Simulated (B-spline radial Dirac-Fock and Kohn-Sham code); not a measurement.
## Characteristic X-ray lines: At³²⁺

System: At³²⁺ in the configuration [Kr] 4d10 4f7.

The run's input, task.json:

```json
{"items": [{
  "Z": 85,
  "q": 32,
  "cfg": [[1, 0, 2], [2, 0, 2], [2, 1, 6], [3, 0, 2], [3, 1, 6], [3, 2, 10], [4, 0, 2], [4, 1, 6], [4, 2, 10], [4, 3, 7]],
  "A": 210,
  "rrms": 5.5391,
  "do": ["binding"]
}]}
```

Run with: `python xray_run.py task.json out`

These are calculated numbers from an atomic code on a B-spline grid; the model is Dirac-Fock (average of configuration) total-energy differences with a finite nucleus, the Breit interaction including its frequency dependence, and self-energy and vacuum-polarisation corrections. A line energy is the difference of two single-hole energies; the list is a selection of electric-dipole transitions between resolved j subshells. Correlation energy is missing from these numbers.

| line | energy (eV) | wavelength (Å) |
| --- | --- | --- |
| Kβ2' (K-N3) | 95086.4 | 0.13039 |
| Kβ2'' (K-N2) | 94923.5 | 0.13061 |
| Kβ1 (K-M3) | 92329.0 | 0.13429 |
| Kβ3 (K-M2) | 91739.4 | 0.13515 |
| Kα1 (K-L3) | 81517.8 | 0.15209 |
| Kα2 (K-L2) | 78947.4 | 0.15705 |
| Lγ3 (L1-N3) | 16849.0 | 0.73586 |
| Lγ2 (L1-N2) | 16686.0 | 0.74304 |
| Lγ1 (L2-N4) | 16368.3 | 0.75747 |
| Lγ5 (L2-N1) | 15835.1 | 0.78297 |
| Lβ3 (L1-M3) | 14091.5 | 0.87985 |
| Lβ1 (L2-M4) | 13889.4 | 0.89265 |
